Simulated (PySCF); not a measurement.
C$_{7}$H$_{15}$, charge +1, singlet, at a GFN2-xTB geometry (a state made from the parent by changing its charge); HF/STO-3G (PySCF).

PySCF was given this input:
```python
from pyscf import gto, scf

mol = gto.M(
    atom='''
C     2.931565   -0.831854    1.012515
C     2.268849   -0.231979   -0.224895
C     1.259533    0.769748    0.005730
C     0.105914    0.973370   -0.808862
C    -0.862020    0.071679    0.059210
C    -2.281728    0.220664   -0.507620
C    -3.222098   -0.677306    0.283782
H     2.231505   -1.480141    1.533690
H     3.264799   -0.059365    1.700192
H     3.791912   -1.427700    0.724147
H     1.956207   -0.994912   -0.943763
H     3.043385    0.361717   -0.751536
H     1.356300    1.368496    0.907536
H    -0.287790    1.987255   -0.807676
H     0.165354    0.564567   -1.815062
H    -0.866288    0.384960    1.103522
H    -0.553495   -0.971400    0.000110
H    -2.606035    1.258155   -0.429920
H    -2.289334   -0.065446   -1.559404
H    -3.250163   -0.395039    1.332890
H    -4.225840   -0.575451   -0.122350
H    -2.930606   -1.721630    0.208463
''',
    basis='sto-3g',
    charge=1,
    spin=0,
    verbose=4,
)

mf = scf.RHF(mol)
mf.kernel()
```

What the program printed (banner, timings and long lists left out):

```
PySCF version 2.14.0

[INPUT] verbose = 4
[INPUT] num. atoms = 22
[INPUT] num. electrons = 56
[INPUT] charge = 1
[INPUT] spin (= nelec alpha-beta = 2S) = 0
[INPUT] symmetry False subgroup None
[INPUT] Mole.unit = angstrom
[INPUT] Symbol           X                Y                Z      unit          X                Y                Z       unit  Magmom
[...]
nuclear repulsion = 308.049870530753
number of shells = 36
number of NR pGTOs = 150
number of NR cGTOs = 50
basis = sto-3g
ecp = {}

******** <class 'pyscf.scf.hf.RHF'> ********
method = RHF
initial guess = minao
damping factor = 0
level_shift factor = 0
DIIS = <class 'pyscf.scf.diis.CDIIS'>
diis_start_cycle = 1
diis_space = 8
diis_damp = 0
SCF conv_tol = 1e-09
SCF conv_tol_grad = None
SCF max_cycles = 50
direct_scf = True
direct_scf_tol = 1e-13
Set gradient conv threshold to 3.16228e-05
Initial guess from minao.
init E= -271.851301816374
[...]
cycle= 1 E= -270.28379135952  delta_E= 1.57  |g|= 0.407  |ddm|= 5.27
[...]
cycle= 2 E= -270.347344323379  delta_E= -0.0636  |g|= 0.0999  |ddm|= 0.702
[...]
cycle= 3 E= -270.352031315676  delta_E= -0.00469  |g|= 0.0348  |ddm|= 0.181
[...]
cycle= 4 E= -270.352601444447  delta_E= -0.00057  |g|= 0.00667  |ddm|= 0.067
[...]
cycle= 5 E= -270.352637813558  delta_E= -3.64e-05  |g|= 0.003  |ddm|= 0.0139
[...]
cycle= 6 E= -270.352644954002  delta_E= -7.14e-06  |g|= 0.000414  |ddm|= 0.00857
[...]
cycle= 7 E= -270.352645111644  delta_E= -1.58e-07  |g|= 0.000166  |ddm|= 0.00105
[...]
cycle= 8 E= -270.3526451382  delta_E= -2.66e-08  |g|= 5.37e-05  |ddm|= 0.000444
[...]
cycle= 9 E= -270.35264514227  delta_E= -4.07e-09  |g|= 1.44e-05  |ddm|= 0.000196
[...]
cycle= 10 E= -270.352645142553  delta_E= -2.84e-10  |g|= 3.98e-06  |ddm|= 5.17e-05
[...]
Extra cycle  E= -270.352645142565  delta_E= -1.13e-11  |g|= 1.99e-06  |ddm|= 7.31e-06
converged SCF energy = -270.352645142565
```
